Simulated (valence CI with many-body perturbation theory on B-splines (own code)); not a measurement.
## Questions on No XC

Calculated by configuration interaction combined with many-body perturbation theory (CI+MBPT): three valence electrons over a frozen Dirac-Fock core [Ne], radial functions for each j: 11 s, 11 p, 9 d, 7 f, 5 g, 2 h, 1 i, with the one-electron correlation potential Σ1 (screened to all orders), the two-electron term Σ2, the three-electron term Σ3, Breit, model QED; selected single and double excitations, second order for the rest (own B-spline code, finite nucleus).

The last digits are not significant, and no measured levels were compared; by estimate large intervals hold to a few tenths of a per cent, small ones and those within an open d or f shell to about a per cent.

Levels are named by their leading jj configuration (3d3/2^4 stands for four electrons in 3d with j = 3/2), which in mixed levels can hold well under half, so a name can repeat and another be missing.

Rates and lifetimes use the calculated energies. Strong lines usually hold to 10 to 20 %, long lifetimes can be off by a factor of two.

(1) What is the ground level?

(2) What is the ionisation energy?

(3) How well does LS coupling describe the low levels?

(4) Where does the other parity begin?

(5) What are the static dipole polarisabilities of the lowest levels?

(6) Among levels below 5087.9 eV, which E1 lines absorb most strongly from the ground level?

Results:

(1) (3s^2 3p1/2) J=1/2, composition 100 % 3s2 3p 2P°, g = 0.624.

(2) 15177 eV; NIST lists 15200 ± 300 eV (theoretical).

(3) Among the lowest 20 levels the leading LS term, summed over configurations, holds 60 % on average. For single configurations the figures are 56 % in LS and 92 % in jj coupling. Terms mix most in the J = 5/2 level at 3091.5 eV, where the leading one holds 37 %.

(4) At (3s 3p1/2^2) J=1/2, 290.7 eV.

(5) (3s^2 3p1/2) J=1/2 0.000467 bohr³, of which the core gives 9.76e-06.

(6) to (3s^2 3d3/2) J=3/2 at 0.5720 nm, f = 0.931; to (3s 3p1/2 3p3/2) J=1/2 at 0.5853 nm, f = 0.336; to (3s 3p1/2 3p3/2) J=3/2 at 0.5921 nm, f = 0.0761.

Time and hardware: the calculation behind this took 82 s (wall time) on one thread of Arm Neoverse V2. The host was shared with other jobs, which can slow a run.
